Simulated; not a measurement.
The numbers below are computed, except where a source is named.
Question: Neutral actinium: order these configurations by energy. Code: a radial shooting solver on a logarithmic mesh with Libxc functionals. Model: scalar-relativistic Kohn-Sham, LDA (Slater exchange, Perdew-Wang correlation), spin-polarised, spherical densities, finite nucleus; Fermi nuclear charge, rms radius of each element as measured or else 0.836 A^(1/3) + 0.57 fm. Open shells are filled with parallel spins first. [Rn] 5f1 6d1 7s1; [Rn] 6d1 7s1 7p1; [Rn] 6d1 7s2; [Rn] 6d2 7s1; [Rn] 7s2 7p1.

Answer: From the lowest, in eV above it: [Rn] 6d1 7s2 0.000; [Rn] 6d2 7s1 1.064; [Rn] 7s2 7p1 1.504; [Rn] 6d1 7s1 7p1 2.304; [Rn] 5f1 6d1 7s1 3.876.

Timing: 5 timed runs behind this took 0.38 to 5.3 s of wall time each (median 0.41 s), on one thread (processor not recorded).
